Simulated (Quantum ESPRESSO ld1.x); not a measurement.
Fr LXVII, 21 electrons, occupied as [Ar] 3d3. Method: non-relativistic Kohn-Sham, LDA (Slater exchange, VWN5 correlation), spin-unpolarised, spherical densities, point nucleus; relativity is left out, which matters for an element this heavy; computed with ld1.x of Quantum ESPRESSO 7.5.

Unscreened Slater integrals over Kohn-Sham orbitals (eV). Empty in this configuration: 4p, 4s.

F0(4p,4p): 78.090
F2(4p,4p): 40.276
F0(4p,4s): 77.056
G1(4p,4s): 50.871
F0(4p,3d): 98.700
F2(4p,3d): 29.435
G1(4p,3d): 9.3885
G3(4p,3d): 9.6232
F0(4p,3p): 95.945
F2(4p,3p): 32.246
G0(4p,3p): 8.6406
G2(4p,3p): 10.454
F0(4p,3s): 94.495
G1(4p,3s): 8.4829
F0(4s,4s): 76.151
F0(4s,3d): 96.188
G2(4s,3d): 8.7376
F0(4s,3p): 93.636
G1(4s,3p): 9.9808
F0(4s,3s): 92.445
G0(4s,3s): 7.5258
F0(3d,3d): 176.01
F2(3d,3d): 91.709
F4(3d,3d): 59.504
F0(3d,3p): 159.72
F2(3d,3p): 76.027
G1(3d,3p): 76.921
G3(3d,3p): 52.625
F0(3d,3s): 153.77
G2(3d,3s): 53.861
F0(3p,3p): 150.32
F2(3p,3p): 75.687
F0(3p,3s): 145.42
G1(3p,3s): 92.131
F0(3s,3s): 141.49

Derived for the open shells (J is the average intra-shell exchange parameter used in DFT+U). 3d: Racah B = F2/49 - 5 F4/441 = 1.197 eV, C = 35 F4/441 = 4.723 eV, C/B = 3.95, F4/F2 = 0.649, J = (F2 + F4)/14 = 10.80 eV.

Time and hardware: the calculation behind this took 0.81 s (wall time) on one thread (processor not recorded).
